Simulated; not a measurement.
`[Cl][Sn]([Cl])([Cl])[Br]` + `C=C[SiH2]I` → `[Cl][Sn]([Cl])([Cl])[I]` + `C=C[SiH2]Br` at 298.15 K and 1 bar (redistribution).

Computed with an electronic-structure code on PBE0-D4/def2-TZVP structures; ΔE is electronic, products minus reactants. CBS: MP2 limit from def2 TZ/QZ plus the TZ coupled-cluster correction, frozen cores. def2 core potentials past Kr. For Br, I, Sn outer-core shells are correlated without core-valence functions, which leaves a few kJ/mol of doubt a bond. Scalar relativity is left out up to krypton. Each species was taken in one conformer, which may not be the lowest.

```
                   species  CCSD(T)/CBS energy (Eh)  H − E (kJ/mol)  S (J/(mol·K))
`[Cl][Sn]([Cl])([Cl])[Br]`              -4166.86464            34.9          390.9
              `C=C[SiH2]I`               -665.64962           176.8          340.0
 `[Cl][Sn]([Cl])([Cl])[I]`              -1890.98666            34.8          399.4
             `C=C[SiH2]Br`              -2941.53535           177.4          331.7
```

H − E and S are ideal-gas, rigid-rotor, harmonic terms from PBE0-D4/def2-TZVP, for one conformer and one mirror image of each species. 1 Eh = 2625.50 kJ/mol, R = 8.31446 J/(mol·K).

Question: By hand: ΔE, ΔH, ΔS and ΔG.

Answer: ΔE = (-1890.98666) + (-2941.53535) − (-4166.86464) − (-665.64962) = -0.00775 Eh = -20.3 kJ/mol. Δ(H − E) = 34.8 + 177.4 − 34.9 − 176.8 = 0.5, so ΔH = -19.8 kJ/mol. ΔS = 399.4 + 331.7 − 390.9 − 340.0 = 0.2 J/(mol·K). ΔG = -19.8 − 298.15 × (0.2)/1000 = -19.9 kJ/mol.

Question: By hand: the equilibrium constant, and the temperature at which ΔG would vanish if ΔH and ΔS stayed fixed.

Answer: log₁₀ K = −ΔG/(RT ln 10) = 3.5. ΔH and −TΔS have one sign here, so there is no such temperature. One of them is within its doubt of zero, so this could turn.

The number of gas molecules stays the same, so ΔS is small and ΔH decides. A doubt of 5 kJ/mol in ΔE shifts log₁₀ K by 0.9 here. Other conformers and mirror images would add mixing entropy, several J/(mol·K) or more a flexible species. These are equilibria of isolated gas molecules and say nothing of rates. Largest T1 diagnostic: 0.010 (customary marks: 0.02 for closed shells, 0.045 for open ones).

Wall-clock times of runs on species here (5 to 9 atoms): PBE0-D4/def2-TZVP relaxation (4 runs), 18 to 33 s each; PBE0-D4/def2-TZVP vibrational analysis (4 runs), 66 s to 1.8 min each. They ran on 4 threads of various Arm Neoverse and Intel Xeon processors (where recorded). Some hosts were shared, and the program was a development build.
